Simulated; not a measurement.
Neutral rhodium, configuration [Kr] 4d8 5s1. All-electron calculation, scalar-relativistic Kohn-Sham, r2SCAN, spin-polarised, spherical densities, finite nucleus; open shells are filled with parallel spins first (spin-orbit coupling, left out, can overturn this in heavy ions); meta-GGA in the generalised Kohn-Sham scheme; Fermi nuclear charge, rms radius 4.4945 fm. Program: a radial shooting solver on a logarithmic mesh with Libxc functionals.

Normalised radial functions P(r) = r R(r), r in bohr:

r,4d up
0.001291,0.0000
0.001736,0.0000
0.002333,0.0000
0.003137,0.0000
0.004184,0.0001
0.005626,0.0001
0.007564,0.0003
0.01017,0.0007
0.01356,0.0016
0.01824,0.0035
0.02452,0.0076
0.03296,0.0162
0.04432,0.0333
0.05911,0.0640
0.07947,0.1174
0.1068,0.1979
0.1436,0.2983
0.1916,0.3852
0.2576,0.4047
0.3463,0.2843
0.4656,-0.0009
0.621,-0.3736
0.8349,-0.7075
1.123,-0.8433
1.509,-0.7601
2.013,-0.5628
2.706,-0.3471
3.639,-0.1784
4.892,-0.0729
6.525,-0.0224
8.772,-0.0044
11.79,-0.0005

4d up: eigenvalue -6.811 eV, 1 radial node at r = 0.465 bohr, <r> = 1.58 bohr, 90 % of the charge inside 2.59 bohr.

Time and hardware: the calculation behind this took 0.18 s on one thread (processor not recorded).
